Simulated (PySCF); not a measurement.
# Electronic structure of Ac³⁺ (actinium, charge +3) at the BP86 level

Configuration: [Rn], closed-shell 1S. Computed with PySCF 2.14 in ANO-RCC-VTZP, with scalar relativity by spin-free X2C-1e.

```
Total energy                        : -25711.99 hartree
One-electron energy                 : -34876.12 hartree
Hartree (Coulomb) energy            : 9623.87 hartree
Exchange-correlation energy         : -459.74 hartree
⟨S²⟩                                : 0.0000
⟨L²⟩                                : 0.000
Sum of ⟨r⟩                          : 45.64 bohr
Sum of ⟨r²⟩                         : 51.97 bohr²
Langevin diamagnetic susceptibility : -41.2 ×10⁻⁶ cm³/mol
Time after the integrals            : of the order of 6 core-seconds
```

| shell | electrons | mean orbital energy (hartree) | rms radius, mean of both spins (bohr) |
| --- | --- | --- | --- |
| 1s | 2 | -3916.03938 | 0.0161 |
| 2s | 2 | -723.47549 | 0.0650 |
| 2p | 6 | -612.33750 | 0.0608 |
| 3s | 2 | -181.07813 | 0.166 |
| 3p | 6 | -149.76434 | 0.170 |
| 3d | 10 | -119.22454 | 0.156 |
| 4s | 2 | -45.59230 | 0.359 |
| 4p | 6 | -35.27429 | 0.385 |
| 4d | 10 | -23.85364 | 0.405 |
| 4f | 14 | -11.83029 | 0.410 |
| 5s | 2 | -10.41028 | 0.757 |
| 5p | 6 | -7.27474 | 0.850 |
| 5d | 10 | -3.73933 | 1.03 |
| 6s | 2 | -2.27670 | 1.68 |
| 6p | 6 | -1.52319 | 2.03 |

Spin-orbit coupling, which splits the p, d and f shells strongly at this Z, is absent.

Densities and radii are taken from the X2C orbitals without a picture-change correction, which distorts them close to the nucleus.
